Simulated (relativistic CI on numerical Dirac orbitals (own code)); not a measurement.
# Electric-dipole transitions in Ac²³⁺

Method of calculation: Dirac-Coulomb-Breit CI, KLI orbitals optimised for each configuration, model QED, unscaled Slater integrals (own radial code, finite nucleus).

CI space (outside the closed core [Kr] 4d10): 4f14 5s2 5p4, 4f14 5s 5p5, 4f14 5s2 5p3 5d, 4f14 5p6, 4f14 5s 5p4 5d, 4f14 5s2 5p3 5f, 4f13 5s2 5p5, 4f14 5s 5p4 5f, 4f14 5s2 5p3 5g, 4f14 5p5 5d, 4f14 5s2 5p3 6s, 4f14 5s 5p3 5d2, 4f14 5s 5p4 5g, 4f14 5s2 5p2 5d 5f, 4f14 5s2 5p3 6p, 4f13 5s2 5p4 5d, 4f14 5p5 6s, 4f14 5s 5p4 6s, 4f14 5s2 5p3 6d, 4f14 5s 5p3 5d 6s, 4f14 5s2 5p2 5f 6s, 4f14 5s2 5p2 5d2, 4f14 5s2 5p 5d3, 4f14 5s 5p2 5d3, 4f14 5s2 5p 5d2 5f, 4f14 5s 5p2 5d2 5f, 4f14 5p4 5d2, 4f14 5p3 5d3, 4f14 5p3 5d2 5f, 4f13 5p5 5d2, 4f14 5s2 5p2 5d 6s, 4f14 5s2 5p 5d2 6s, 4f14 5s 5p2 5d2 6s, 4f14 5s2 5p 5d 5f 6s, 4f14 5s 5p2 5d 5f 6s, 4f14 5p5 5f, 4f13 5p6 5f, 4f14 5s2 5p2 6s2, 4f14 5s2 5p 5d 6s2, 4f14 5s 5p2 5d 6s2, 4f14 5s2 5p 5f 6s2, 4f14 5s 5p2 5f 6s2. Double excitations out of closed p, d and f shells are left out; levels of such configurations are missing from the list, as are those of other unlisted configurations, and high levels can miss mixing partners. These lack a partner that the ground configuration has and come out too high: 4f13 5s2 5p4 5d, 4f14 5s2 5p3 5g, 4f14 5s 5p4 5g, 4f14 5s2 5p3 6p, 4f14 5s2 5p3 6d.

| λ vac (nm) | Lower | Upper | A (s⁻¹) | E lower (cm⁻¹) | E upper (cm⁻¹) |
| --- | --- | --- | --- | --- | --- |
| 7.9005 | 4f14 5s2 5p3 5d 3F°_3 [8] | 4f14 5s2 5p3 6p 3D_2 [120] | 1.00e+12 | 755917 | 2021667 |
| 7.9149 | 4f14 5s2 5p3 5d 3F°_3 [8] | 4f14 5s2 5p2 5d2 5D_3 [118] | 1.26e+12 | 755917 | 2019364 |
| 7.9195 | 4f14 5s2 5p3 5d 3F°_4 [10] | 4f14 5s2 5p2 5d2 3G_5 [143] | 7.76e+11 | 820700 | 2083408 |
| 7.9655 | 4f14 5s2 5p3 5d 3G°_5 [30] | 4f14 5s2 5p2 5d2 3H_6 [363] | 7.39e+11 | 1242112 | 2497525 |
| 7.9810 | 4f14 5s2 5p3 5d 3F°_4 [10] | 4f14 5s2 5p2 5d2 3F_4 [139] | 1.00e+12 | 820700 | 2073682 |
| 8.0168 | 4f14 5s2 5p3 5d 3P°_2 [9] | 4f14 5s2 5p2 5d2 3D_2 [137] | 9.18e+11 | 818158 | 2065540 |
| 8.0568 | 4f14 5s2 5p4 3P_2 [1] | 4f14 5s2 5p3 5d 3P°_1 [29] | 1.11e+12 | 0 | 1241187 |
| 8.0829 | 4f14 5s2 5p4 3P_2 [1] | 4f14 5s2 5p3 5d 3D°_3 [28] | 1.09e+12 | 0 | 1237186 |
| 8.0845 | 4f14 5s2 5p4 3P_2 [1] | 4f14 5s2 5p3 5d 3P°_2 [27] | 1.10e+12 | 0 | 1236933 |
| 8.0974 | 4f14 5s2 5p3 5d 3F°_4 [26] | 4f14 5s2 5p2 5d2 3G_5 [338] | 9.93e+11 | 1234873 | 2469840 |
| 8.1031 | 4f14 5s2 5p4 1S_0 [2] | 4f14 5s2 5p3 5d 3D°_1 [31] | 1.02e+12 | 43013 | 1277113 |
| 8.1645 | 4f14 5s2 5p3 5d 3D°_3 [12] | 4f14 5s2 5p2 5d2 1G_4 [151] | 7.23e+11 | 887174 | 2111994 |
| 8.1831 | 4f14 5s2 5p4 1D_2 [4] | 4f14 5s2 5p3 5d 1F°_3 [58] | 9.52e+11 | 433869 | 1655895 |
| 8.4241 | 4f14 5s2 5p3 5d 3F°_2 [5] | 4f14 5s2 5p2 5d2 5G_3 [99] | 6.11e+11 | 738940 | 1926011 |
| 8.4346 | 4f14 5s2 5p3 5d 3F°_3 [8] | 4f14 5s2 5p2 5d2 3H_4 [101] | 5.48e+11 | 755917 | 1941510 |
| 9.3280 | 4f14 5s2 5p3 5d 3G°_4 [20] | 4f14 5s2 5p3 5f 1H_5 [204] | 9.68e+11 | 1169745 | 2241791 |
| 9.3601 | 4f14 5s2 5p3 5d 3F°_3 [19] | 4f14 5s 5p4 5d 3F_4 [192] | 5.46e+11 | 1148483 | 2216849 |
| 9.4087 | 4f14 5s2 5p3 5d 3F°_2 [5] | 4f14 5s2 5p3 5f 3F_3 [87] | 4.84e+11 | 738940 | 1801784 |
| 9.8012 | 4f14 5s2 5p3 5d 3D°_3 [28] | 4f14 5s2 5p3 5f 3F_4 [207] | 6.59e+11 | 1237186 | 2257471 |
| 10.028 | 4f14 5s2 5p3 5d 5D°_4 [23] | 4f14 5s2 5p3 5f 5F_5 [185] | 5.42e+11 | 1208212 | 2205385 |
| 10.198 | 4f14 5s2 5p4 1D_2 [4] | 4f14 5s 5p5 3P°_1 [39] | 6.97e+11 | 433869 | 1414479 |
| 10.204 | 4f14 5s2 5p3 5d 1D°_2 [37] | 4f14 5s2 5p3 5f 1F_3 [237] | 1.13e+12 | 1353494 | 2333547 |
| 10.211 | 4f14 5s2 5p3 5d 3G°_5 [30] | 4f14 5s2 5p3 5f 3H_6 [195] | 4.60e+11 | 1242112 | 2221494 |
| 10.315 | 4f14 5s2 5p3 5d 3F°_4 [10] | 4f14 5s2 5p3 5f 3G_5 [84] | 3.52e+11 | 820700 | 1790146 |
| 10.349 | 4f14 5s2 5p3 5d 1F°_3 [36] | 4f14 5s2 5p3 5f 1G_4 [222] | 8.73e+11 | 1337517 | 2303834 |
| 10.414 | 4f14 5s2 5p3 5d 3D°_3 [12] | 4f14 5s2 5p3 5f 3F_4 [93] | 6.41e+11 | 887174 | 1847375 |
| 10.626 | 4f14 5s2 5p4 3P_1 [3] | 4f14 5s2 5p3 5d 1D°_2 [37] | 4.51e+11 | 412403 | 1353494 |
| 10.760 | 4f14 5s2 5p4 3P_2 [1] | 4f14 5s 5p5 3P°_2 [14] | 2.52e+11 | 0 | 929391 |
| 11.066 | 4f14 5s2 5p4 1D_2 [4] | 4f14 5s2 5p3 5d 1F°_3 [36] | 4.39e+11 | 433869 | 1337517 |
| 11.272 | 4f14 5s2 5p4 3P_2 [1] | 4f14 5s2 5p3 5d 3D°_3 [12] | 3.24e+11 | 0 | 887174 |

Terms are leading LS components. Brackets give the number of a level in order of energy, since labels repeat. The list gives strong lines, with weight on those to low levels, without lines whose two gauges differ by over a factor of 2.5, among the lowest 400 of 9481 levels, so that lines to higher ones, which can be the strongest, are missing. Levels whose partners in the same complex of configurations lie outside the list can be far off, and so can their lines. Rates are taken at the computed energies, electric ones in the length gauge.

At this charge energies of transitions that change n are usually good to better than 1 %, and those within a shell (Δn = 0) to a few per cent.

LS names give the leading component of a level, which can be under half, so a name can repeat, a term be missing and a line seem to break the LS rules.

Time and hardware: the calculation behind this took 15 s of wall time on one thread of AMD EPYC 7B13 (Zen 3). The host was shared with other jobs, which can slow a run.
